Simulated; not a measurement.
C5H5In (SMILES [In+].c1cc[cH-]c1), singlet, geometry from GFN2-xTB (such geometries of metal compounds can be far from the true shape) (core potentials on In); CAM-B3LYP/def2-SV(P).

The input:
Input:
```yaml
crystal:
  periodic: [false, false, false]
  atoms:
    - {symbol: In, position_ang: [0.67888364, 0.06652861, -0.69612071]}
    - {symbol: C, position_ang: [-0.46143151, -1.12339563, 1.33101063]}
    - {symbol: C, position_ang: [-1.46846475, -0.97907176, 0.36270627]}
    - {symbol: C, position_ang: [-1.74447993, 0.39106146, 0.22447001]}
    - {symbol: C, position_ang: [-0.90803345, 1.09352650, 1.10733967]}
    - {symbol: C, position_ang: [-0.11506591, 0.15754054, 1.79121939]}
    - {symbol: H, position_ang: [-0.10797184, -2.05865723, 1.74028790]}
    - {symbol: H, position_ang: [-2.02090592, -1.78450338, -0.09907782]}
    - {symbol: H, position_ang: [-2.54521715, 0.81816594, -0.36166782]}
    - {symbol: H, position_ang: [-0.95632523, 2.15255020, 1.31540836]}
    - {symbol: H, position_ang: [0.54997521, 0.37457570, 2.61448844]}
basis:
  gaussian:
    orbitals: def2-SV_P_.json
    nuclear_model: gaussian
hamiltonian:
  xc: cam_b3lyp
```
The basis file holds def2-SV(P) in the JSON format of the Basis Set Exchange.

### Question
What does the program print? Leave out banner, timings and long lists.

### Answer

```
Functional definition: CAM-B3LYP
1234 factors; integrals over basis functions are off by at most 1.7e-3 eV
339 factors; integrals over basis functions are off by at most 4.5e-6 eV
mean field evaluation 1: about -10424.9552 eV, gradient 5.2e1 eV
mean field evaluation 2: about -10418.4160 eV, gradient 7.2e1 eV
mean field evaluation 4: about -10432.4634 eV, gradient 1.5e0 eV
mean field evaluation 8: about -10432.6723 eV, gradient 7.4e-2 eV
mean field evaluation 16: about -10432.6723 eV, gradient 7.5e-5 eV
mean field -10432.67234802 eV, -383.3936372705 hartree, gradient 9.4e-6 eV, S^2 0.000000; 0 other end points of the search recorded, 0 dependent functions left out
reference -10432.67246898 eV, -383.3936417155 hartree; 28, 28 occupied and 78, 78 virtual orbitals, 1234 factors
Total energy: -10432.67246898 eV, -383.3936417155 hartree
```
